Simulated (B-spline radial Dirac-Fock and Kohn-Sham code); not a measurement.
**Scattering functions of Lr³¹⁺**

System: the Lr³¹⁺ ion, [Xe] 4f14 5d4.

Input of the calculation (task.json; shells as n, l, electrons):

```json
{"items": [{
  "Z": 103,
  "q": 31,
  "cfg": [[1, 0, 2], [2, 0, 2], [2, 1, 6], [3, 0, 2], [3, 1, 6], [3, 2, 10], [4, 0, 2], [4, 1, 6], [4, 2, 10], [4, 3, 14], [5, 0, 2], [5, 1, 6], [5, 2, 4]],
  "A": 266,
  "rrms": 5.9465,
  "do": ["scatter"],
  "s": [0.0, 0.05, 0.1, 0.15, 0.2, 0.25, 0.3, 0.35, 0.4, 0.45, 0.5, 0.6, 0.7, 0.8, 0.9, 1.0, 1.1, 1.2, 1.4, 1.6, 1.8, 2.0, 2.5, 3.0, 3.5, 4.0, 5.0, 6.0],
  "pz": [0, 0.1, 0.14, 0.19, 0.26, 0.36, 0.5, 0.69, 0.95, 1.3, 1.8, 2.5, 3.5, 4.8, 6.6, 9.1, 13.0, 17.0, 24.0, 33.0, 45.0],
  "hv_scatter": [1000, 2000, 5000, 10000, 17479.3, 30000, 200000, 500000]
}]}
```

Run with: `python xray_run.py task.json out`

The computed values come from a radial atomic solver: Dirac-Fock densities. f₀ is the Fourier transform of the spherical electron density, S the Waller-Hartree incoherent function, and s = sin θ/λ.

```csv
s (Å⁻¹),f₀,S
0,72.000,0.000
0.05,71.857,0.119
0.1,71.431,0.469
0.15,70.731,1.036
0.2,69.774,1.796
0.25,68.581,2.720
0.3,67.177,3.774
0.35,65.591,4.926
0.4,63.854,6.145
0.45,61.998,7.404
0.5,60.055,8.682
0.6,56.027,11.234
0.7,51.987,13.730
0.8,48.099,16.145
0.9,44.472,18.473
1,41.158,20.700
1.1,38.168,22.810
1.2,35.484,24.786
1.4,30.896,28.313
1.6,27.112,31.353
1.8,23.936,34.059
2,21.276,36.554
2.5,16.592,42.172
3,13.951,47.018
3.5,12.222,50.986
4,10.727,54.067
5,8.048,58.359
6,6.221,61.296
```

f₀ starts at the number of electrons, 72, and has fallen to half at s ≈ 1.18 Å⁻¹. The sum of ⟨r²⟩ over the electrons is 7.784 bohr².
